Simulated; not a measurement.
The numbers below are computed, except where a source is named.
S4+, configuration [He] 2s2 2p5.75 3s2 3p0.25 (fractional occupations, a model configuration).

Code: a radial shooting solver on a logarithmic mesh with Libxc functionals. Model: scalar-relativistic Kohn-Sham, LDA (Slater exchange, Perdew-Zunger correlation), spin-polarised, spherical densities, finite nucleus; open shells are filled with parallel spins first; Fermi nuclear charge, rms radius 3.2611 fm.

Energy parts (Ry):
total: -784.15561
kinetic: 786.77178
electron-nucleus: -1816.33066
Hartree: 290.15381
exchange-correlation: -44.75055

Orbitals (lengths in bohr, moments of r in powers of bohr; r(max) is where P^2 peaks):
orbital  occ.  eigenvalue (Ry)      <r>   r(max)
1s up       1        -181.4658  0.09714  0.06348
1s down     1        -181.4213  0.09712  0.06347
2s up       1        -20.32409   0.4760   0.3872
2s down     1        -20.25864   0.4763   0.3874
2p up       3        -16.39266   0.4360   0.3224
2p down  2.75        -16.31802   0.4366   0.3228
3s up       1         -4.97394    1.445    1.289
3s down     1         -4.93644    1.448    1.291
3p up    0.25         -4.05606    1.542    1.361
3p down     0         -4.01988    1.547    1.364

The highest occupied level is 3p up at -55.185 eV. Spin moment in Bohr magnetons: 0.5. The spin density at the nucleus is -0.0735 e/bohr^3 (1s -0.3746, 2s 0.2478, 3s 0.0533). Summed over all electrons, <r^2> = 7.384 bohr^2, which gives a Langevin (diamagnetic) susceptibility term of -5.85 x 10^-6 cm^3/mol.

Timing: the calculation behind this took 0.12 s on one thread of Arm Neoverse N1. The host was shared with other jobs.
